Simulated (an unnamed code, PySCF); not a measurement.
Gas-phase reaction 3 R1 → P1, each structure at its B3LYP-D3(BJ)/def2-TZVP stationary point, reached from a drawn start (curvature not checked).
R1: H2O (SMILES O), charge 0, multiplicity 1.
P1, H6O3 (SMILES O.O.O) (charge 0, multiplicity 1):
| atom | x (Å) | y (Å) | z (Å) |
|---|---|---|---|
| O | -0.9862 | -0.2238 | 1.2496 |
| H | -1.1701 | -0.0108 | 0.3124 |
| H | -1.4750 | -1.0286 | 1.4452 |
| O | 1.5859 | 0.0948 | 0.2323 |
| H | 0.8661 | -0.1097 | 0.8616 |
| H | 2.2038 | -0.6410 | 0.2737 |
| O | -0.6119 | 0.3616 | -1.4390 |
| H | -0.7266 | 1.2417 | -1.8105 |
| H | 0.3139 | 0.3160 | -1.1255 |

P less R. No zero-point or thermal terms. One arrangement of each flexible species, with no search for the lowest. No counterpoise correction.

Run with the unnamed code with Gaussian orbitals; PySCF for M06-2X. All values are computed, each at the level named.

Question: One of these levels gives -26.59 kcal/mol for the reaction energy. Which?
(A) B3LYP/def2-TZVPPD
(B) SVWN5/def2-TZVPPD
(C) M06-2X/def2-TZVPPD
(D) revPBE/def2-TZVPPD

Answer: B, SVWN5/def2-TZVPPD. The others give -10.72 (revPBE/def2-TZVPPD), -14.18 (B3LYP/def2-TZVPPD), -16.73 (M06-2X/def2-TZVPPD)
